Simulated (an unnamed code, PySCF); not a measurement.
Gas-phase reaction R1 → P1, each structure at its B3LYP-D3(BJ)/def2-TZVP stationary point, reached from a drawn start; harmonic modes at that level show minima.
R1, C4F6 (SMILES FC(F)=C(F)C(F)=C(F)F) (charge 0, multiplicity 1):
| atom | x (Å) | y (Å) | z (Å) |
|---|---|---|---|
| F | 1.5842 | 0.1564 | 1.3702 |
| C | 0.6729 | 1.0460 | 1.0418 |
| F | 0.6740 | 2.0730 | 1.8575 |
| C | -0.1642 | 0.9092 | 0.0182 |
| F | -1.0269 | 1.9158 | -0.2401 |
| C | -0.2349 | -0.2354 | -0.8622 |
| F | -0.1195 | 0.0192 | -2.1835 |
| C | -0.4059 | -1.4964 | -0.4777 |
| F | -0.4092 | -2.5202 | -1.2974 |
| F | -0.5704 | -1.8677 | 0.7732 |
P1, C4F6 (SMILES FC1=C(F)C(F)(F)C1(F)F) (charge 0, multiplicity 1):
```xyz
10

F     -1.672    -1.792     0.046
C     -0.721    -0.892     0.081
C      0.478    -0.809     0.663
F      1.187    -1.594     1.434
C      0.781     0.558     0.121
F      1.822     0.652    -0.732
F      0.907     1.551     1.026
C     -0.635     0.461    -0.566
F     -0.616     0.483    -1.915
F     -1.531     1.383    -0.158
```

P less R. No zero-point or thermal terms. One arrangement of each flexible species, with no search for the lowest.

Correlated levels freeze the cores.

Run with the unnamed code with Gaussian orbitals; PySCF for the D3/D4 terms. No computed number here is a measurement.

| level | reaction energy (meV) |
|---|---|
| HF/cc-pVTZ | -540.0 |
| BLYP-D3(BJ)/def2-TZVPP | -127.1 |
| r2SCAN/def2-TZVPP | -401.3 |
| r2SCAN-D3(BJ)/def2-TZVPP | -399.5 |
| B97M-V/def2-TZVPP | -417.5 |
| PBE0-D4/def2-TZVPP | -537.6 |
| B2PLYP-D3(BJ)/def2-TZVPP | -398.2 |
| SCS-MP2/cc-pVTZ | -543.2 |
| CCSD(T)/cc-pVDZ | (withheld) |

Question: What belongs in the gaps?

Answer: 
- CCSD(T)/cc-pVDZ, reaction energy (meV): -444.6
